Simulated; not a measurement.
The numbers below are computed, except where a source is named.
Problem. A nucleus of charge 103.5 with 103 electrons, configuration [Rn] 5f14 7s2 7p1. Code: a radial shooting solver on a logarithmic mesh with Libxc functionals. Model: scalar-relativistic Kohn-Sham, LDA (Slater exchange, Perdew-Wang correlation), spin-polarised, spherical densities, finite nucleus; open shells are filled with parallel spins first (spin-orbit coupling, left out, can overturn this in heavy ions); Fermi nuclear charge, rms radius 5.95 fm (estimated from 0.836 A^(1/3) + 0.57 fm). Some entries of the table are withheld. Estimate them.

orbital,occ.,eigenvalue (hartree),<r^2> (bohr^2),r(max) (bohr)
1s up,1,-5717.531,0.0001842,0.006429
1s down,1,-5717.531,0.0001842,0.006429
2s up,1,-1121.389,0.002707,0.03984
2s down,1,-1121.389,0.002707,0.03984
2p up,3,-886.4692,0.002609,0.03544
2p down,3,-886.4691,0.002609,0.03544
3s up,1,-293.5870,0.01742,0.1139
3s down,1,-293.5870,0.01742,0.1139
3p up,3,-230.0464,0.01975,0.1199
3p down,3,-230.0463,0.01975,0.1199
3d up,5,-184.6761,0.01666,0.09861
3d down,5,-184.6760,0.01666,0.09861
4s up,1,-79.90330,0.07855,0.2524
4s down,1,-79.90317,0.07855,0.2524
4p up,3,-59.25542,0.09533,0.2760
4p down,3,-59.25529,0.09533,0.2760
4d up,5,-41.97533,0.1028,0.2784
4d down,5,-41.97519,0.1028,0.2784
4f up,7,-24.88599,0.09567,0.2365
4f down,7,-24.88587,0.09567,0.2365
5s up,1,-19.02172,0.3140,0.5093
5s down,1,-19.02149,0.3140,0.5093
5p up,3,-12.30038,0.4107,0.5739
5p down,3,-12.30015,0.4107,0.5739
5d up,5,-6.27108,0.5485,0.6373
5d down,5,-6.27076,0.5485,0.6373
6s up,1,-2.98338,1.492,1.058
6s down,1,-2.98240,1.491,1.058
6p up,3,-1.42298,2.448,(1)
6p down,3,-1.42155,2.443,(2)
5f up,7,-0.79677,1.122,0.7525
5f down,7,-0.79606,1.120,0.7524
7s up,1,-0.38826,(3),2.691
7s down,1,-0.37487,(4),2.668
7p up,1,-0.17608,22.32,3.837
7p down,0,-0.15893,22.99,3.824

Solution. 
(1) 6p up r(max) (bohr): 1.296
(2) 6p down r(max) (bohr): 1.296
(3) 7s up <r^2> (bohr^2): 10.81
(4) 7s down <r^2> (bohr^2): 10.63

Cost: the calculation behind this needed 0.29 s (wall time) on one thread (processor not recorded).
